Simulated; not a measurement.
C10H12S2W⁺, that is WCp2(SH)2 with one electron fewer. Charge 1, multiplicity 2. Geometry PBE-D4/def2-SVP, that of the neutral singlet; atoms count from 1.

```tsv
atom	x (Å)	y (Å)	z (Å)
W1	0.226	0.044	-0.099
C2	-1.961	-0.490	-0.411
C3	-1.191	-1.568	-0.987
C4	-0.552	-1.031	-2.158
C5	-0.875	0.341	-2.270
C6	-1.725	0.714	-1.176
H7	-2.659	-0.584	0.428
H8	-1.179	-2.618	-0.672
H9	0.147	-1.572	-2.803
H10	-0.465	1.031	-3.015
H11	-2.184	1.696	-1.016
C12	-0.809	0.622	1.982
C13	0.310	1.469	1.745
C14	1.482	0.621	1.741
C15	1.065	-0.728	2.006
C16	-0.345	-0.729	2.136
H17	-1.854	0.951	2.021
H18	0.296	2.556	1.614
H19	2.511	0.952	1.570
H20	1.718	-1.606	2.039
H21	-0.972	-1.618	2.281
S22	2.129	-1.313	-0.797
H23	2.931	-0.390	-1.433
S24	1.411	1.919	-1.103
H25	2.544	1.329	-1.622
```

In the def2 sets W takes a core potential; there is no spin–orbit coupling.

(1) Estimate the Mulliken populations from the PBE0/def2-SVP orbitals of the program.

(2) Where does the spin sit?

(3) And the Mayer bond orders between heavy atoms (over 0.3)?

## Answers

(1) 
```tsv
atom	charge (e)	spin (α − β)	d electrons
W1	-0.12	1.00	4.86
C2	-0.11	-0.02	–
C3	-0.07	0.02	–
C4	0.10	-0.01	–
C5	0.10	-0.02	–
C6	-0.06	0.03	–
H7	0.11	0.00	–
H8	0.12	0.00	–
H9	0.13	0.00	–
H10	0.13	0.00	–
H11	0.12	0.00	–
C12	-0.07	-0.03	–
C13	-0.02	0.01	–
C14	0.02	0.02	–
C15	0.05	0.00	–
C16	-0.04	-0.02	–
H17	0.11	0.00	–
H18	0.13	0.00	–
H19	0.14	0.00	–
H20	0.13	0.00	–
H21	0.12	0.00	–
S22	-0.14	-0.04	–
H23	0.13	0.04	–
S24	-0.14	-0.04	–
H25	0.13	0.04	–
```
Mulliken values depend strongly on the basis.

(2) Summed by element: W 1.00, C -0.02, H 0.10, S -0.08, of 1 unpaired in all. Largest on single atoms: W1 1.00, H25 0.04, H23 0.04.

(3) W1–C2 0.42 (2.27 Å); W1–C3 0.45 (2.32 Å); W1–C4 0.34 (2.45 Å); W1–C5 0.34 (2.45 Å); W1–C6 0.45 (2.33 Å); W1–C12 0.36 (2.39 Å); W1–C13 0.41 (2.33 Å); W1–C14 0.44 (2.30 Å); W1–C15 0.36 (2.39 Å); W1–C16 0.36 (2.43 Å); W1–S22 1.21 (2.44 Å); W1–S24 1.22 (2.43 Å); C2–C3 1.09 (1.44 Å); C2–C6 1.10 (1.45 Å); C3–C4 1.11 (1.44 Å); C4–C5 1.20 (1.41 Å); C5–C6 1.12 (1.43 Å); C12–C13 1.16 (1.42 Å); C12–C16 1.14 (1.44 Å); C13–C14 1.09 (1.45 Å); C14–C15 1.12 (1.44 Å); C15–C16 1.19 (1.42 Å).
